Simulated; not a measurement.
Reaction (formal exchange of groups at the Al–C bond): `[CH3][Al]([OH])[C](=N)Cl` + `[SiH3]C=S` → `[CH3][Al]([OH])[SiH3]` + `N=C(Cl)C=S`

Program: an electronic-structure code. Geometries: PBE0-D4/def2-TZVP. ΔE: electronic, gas phase. CCSD(T)/CBS is the MP2 limit (def2-TZVPP, def2-QZVPP) plus CCSD(T) − MP2 in def2-TZVPP, frozen cores. Functionals use def2-TZVPP. Each species was taken in one conformer, which may not be the lowest.

| level | ΔE (kJ/mol) |
| --- | --- |
| ωB97X-V | 21.6 |
| ωB97M-V | 30.7 |
| PBE-QIDH | 16.4 |
| r2SCAN0 | 19.6 |
| BHLYP | 29.1 |
| LC-ωPBE | 14.6 |
| SCS-MP2/def2-TZVPP | 28.4 |
| CCSD/CBS(def2) | 29.5 |

Problem. What does CCSD(T)/CBS give? (Best estimate.)

Solution. The program gave: +27.3 kJ/mol. The listed levels differ from it by -5.7, 3.4, -10.9, -7.7, 1.8, -12.7, 1.1, 2.2 kJ/mol.

Problem. What do rigid-rotor, harmonic-oscillator terms from PBE0-D4/def2-TZVP frequencies (298.15 K, 1 bar) make of the CCSD(T)/CBS value? (Best estimate.)

Solution. Computed: ΔZPE = +2.4 kJ/mol, ΔH = +28.9 kJ/mol, ΔS = -2 J/(mol·K), ΔG = +29.6 kJ/mol. Modes under 50 cm⁻¹ make the entropy rough.

Largest T1 diagnostic among the species: 0.015.

Leaving LDA and LC-ωPBE aside and taking each functional with its dispersion term where it has one, the values, not all of them listed here, spread over 20.5 kJ/mol, from PBE-D4 to ωB97M-V. LDA lies −11.3 kJ/mol from PBE without D4. At CCSD(T), def2-SVP lies −17.9 kJ/mol from the extrapolated value and def2-TZVPP −3.8 kJ/mol. In def2-TZVPP, CCSD(T) changes the Hartree–Fock value by −13.9 kJ/mol (the triples alone add −2.2 kJ/mol) and MP2 changes it by −12.2 kJ/mol.

CCSD(T)/CBS has its own doubt, a few kJ/mol and more with outer-core shells, so smaller differences from it don't rank the levels.

Wall-clock times of runs on species here (7 to 11 atoms): PBE-D4/def2-TZVPP single point (4 runs), 2 to 3.3 s each; PBE0-D4/def2-TZVPP single point (4 runs), 2.4 to 4.3 s each; wB97X-V/def2-TZVPP single point (4 runs), 7 to 11 s each; wB97M-V/def2-TZVPP single point (4 runs), 9 to 16 s each; PBE0-D4/def2-TZVP relaxation (4 runs), 37 s to 1.9 min each; CCSD(T)/def2-TZVPP single point (4 runs), 22 s to 5.1 min each. They ran on 2 to 4 threads of Arm Neoverse V1 or Intel Xeon Platinum 8488C. The hosts were shared, and the program was a development build.
